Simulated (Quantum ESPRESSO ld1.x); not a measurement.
All-electron atom: the actinium ion Ac2+ in [Rn] 7s1. Calculated with ld1.x of Quantum ESPRESSO 7.5: scalar-relativistic Kohn-Sham, exchange-only LDA, spin-polarised, spherical densities, point nucleus; open shells are filled with parallel spins first. Some entries of the table are withheld. Estimate them.

orbital  occ.  eigenvalue (hartree)  <r^2> (bohr^2)
1s up       1              -3934.20       0.0002870
1s down     1              -3934.20       0.0002870
2s up       1              -726.679        0.004308
2s down     1              -726.679        0.004308
2p up       3              -610.246        0.003793
2p down     3              -610.246        0.003793
3s up       1              -181.530         0.02762
3s down     1              -181.529         0.02762
3p up       3              -148.943         0.02928
3p down     3              -148.943         0.02928
3d up       5              -119.255         0.02433
3d down     5              -119.254         0.02433
4s up       1              -45.4098          0.1288
4s down     1              -45.4095          0.1288
4p up       3              -34.7555          0.1494
4p down     3              -34.7552          0.1494
4d up       5              -23.5628          0.1641
4d down     5              -23.5624          0.1641
4f up       7              -11.5120          0.1689
4f down     7              -11.5117          0.1689
5s up       1              -10.1161          0.5693
5s down     1              -10.1154          0.5693
5p up       3              -6.89188          0.7272
5p down     3              -6.89096          0.7271
5d up       5              -3.40531           1.052
5d down     5              -3.40395           1.052
6s up       1              -1.96175           2.837
6s down     1              -1.95845           2.822
6p up       3              -1.20121           4.306
6p down     3              -1.19257           4.213
7s up       1                   (1)           15.42
6d up       0              -0.50529           10.15
7s down     0                   (2)           15.07
6d down     0              -0.47033           9.376
7p up       0              -0.37182           23.72
7p down     0              -0.31413           25.30

Answer. 
(1) 7s up eigenvalue (hartree): -0.53409
(2) 7s down eigenvalue (hartree): -0.47886

Cost: the run behind this needed 0.97 s (wall time) on one thread (processor not recorded).
